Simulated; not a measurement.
Reactions of C₂H₅FSSi, SMILES `C[SiH]1SC1F`.

Computed with an electronic-structure code on PBE0-D4/def2-TZVP structures; ΔE is electronic, products minus reactants. CCSD(T)/CBS adds triple-zeta CCSD(T) − MP2 to the extrapolated MP2 energy (def2 sets, frozen cores). DFT in def2-TZVPP. Elements past krypton have def2 core potentials. For As, Sn, Zr outer-core shells are correlated without core-valence functions, which leaves a few kJ/mol of doubt a bond. Scalar relativity is left out up to krypton. One conformer a species, not always the lowest.

```csv
reaction,HF/CBS(def2) (kcal/mol),PBE0-D4 (kcal/mol),r2SCAN-D4 (kcal/mol)
`C[Si@H]1S[C@H]1F` + `[CH3][Sn][F]` → `F[C@H]1S[Si@@H]1F` + `[CH3][Sn][CH3]`,1.2,3.8,4.1
`C[Si@H]1S[C@H]1F` + `[NH2][Zr]([NH2])([F])[F]` → `N[Si@@H]1S[C@@H]1F` + `[CH3][Zr]([NH2])([F])[F]`,10.5,11.8,11.5
`C[Si@H]1S[C@H]1F` + `CC(=O)O` → `COC(C)=O` + `FC1[SiH2]S1`,19.9,23.6,23.3
`C[Si@H]1S[C@H]1F` + `[SiH3][AsH2]` → `C[SiH2][AsH2]` + `FC1[SiH2]S1`,2.8,2.9,3.0
```

(1) Give the CCSD(T)/CBS values in the same order. (An estimate is asked.)

Largest T1 diagnostic: 0.017, for `[NH2][Zr]([NH2])([F])[F]`.

Results:

(1) The program gave: 2.4, 11.1, 23.0, 2.6 kcal/mol.

Wall-clock times of runs on species here (6 to 11 atoms): PBE0-D4/def2-TZVPP single point (12 runs), 1.1 to 4 s each; PBE0-D4/def2-TZVP vibrational analysis (10 runs), 34 s to 2.7 min each. They ran on 2 to 4 threads of various Arm Neoverse and Intel Xeon processors (where recorded). Some hosts were shared with other jobs. The program was a development build.
